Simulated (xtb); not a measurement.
xtb input:

```bash
xtb mol.xyz --gfn 2 --sp --chrg 1 --uhf 2
```
mol.xyz:
```
5

Zn    -0.34635109    -0.19918104    -0.27335905
C      1.09346963     0.62883710     0.86302549
H      1.56320467    -0.22494741     1.34319911
H      0.54464400     1.28148225     1.53608599
H      1.72186619     1.14587364     0.14333342
```

### Question
Which total energy does the run end on?

### Answer
-3.56375 Eh (GFN2-xTB).
